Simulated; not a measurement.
Np, configuration [Rn] 5f4 6d1 7s1.5 7d0.5 (fractional occupations, a model configuration). Method: Dirac Kohn-Sham, HCTH/407, spin-unpolarised, spherical densities, point nucleus; open shells are shared between the two j in proportion to 2j + 1; computed with a radial shooting solver on a logarithmic mesh with Libxc functionals.

Unscreened Slater integrals over Kohn-Sham orbitals (hartree). Large and small components are both included.

F0(7d5/2,7d5/2): 0.065939
F2(7d5/2,7d5/2): 0.033064
F4(7d5/2,7d5/2): 0.021431
F0(7d5/2,7d3/2): 0.067741
F2(7d5/2,7d3/2): 0.034024
G2(7d5/2,7d3/2): 0.033928
G4(7d5/2,7d3/2): 0.022016
F0(7d5/2,6d5/2): 0.089183
F2(7d5/2,6d5/2): 0.014228
F4(7d5/2,6d5/2): 0.0059729
G0(7d5/2,6d5/2): 0.0043943
G2(7d5/2,6d5/2): 0.0050123
G4(7d5/2,6d5/2): 0.0038510
F0(7d5/2,6d3/2): 0.089619
F2(7d5/2,6d3/2): 0.013369
G2(7d5/2,6d3/2): 0.0050164
G4(7d5/2,6d3/2): 0.0037876
F0(7d3/2,7d3/2): 0.069732
F2(7d3/2,7d3/2): 0.035295
F0(7d3/2,6d5/2): 0.093274
F2(7d3/2,6d5/2): 0.015311
G2(7d3/2,6d5/2): 0.0048472
G4(7d3/2,6d5/2): 0.0037825
F0(7d3/2,6d3/2): 0.093697
F2(7d3/2,6d3/2): 0.014262
G0(7d3/2,6d3/2): 0.0040663
G2(7d3/2,6d3/2): 0.0046655
F0(6d5/2,6d5/2): 0.28697
F2(6d5/2,6d5/2): 0.14553
F4(6d5/2,6d5/2): 0.094717
F0(6d5/2,6d3/2): 0.29662
F2(6d5/2,6d3/2): 0.15066
G2(6d5/2,6d3/2): 0.15027
G4(6d5/2,6d3/2): 0.098037
F0(6d3/2,6d3/2): 0.30728
F2(6d3/2,6d3/2): 0.15710

Cost: the calculation behind this took 0.73 s of wall time on one thread (processor not recorded).
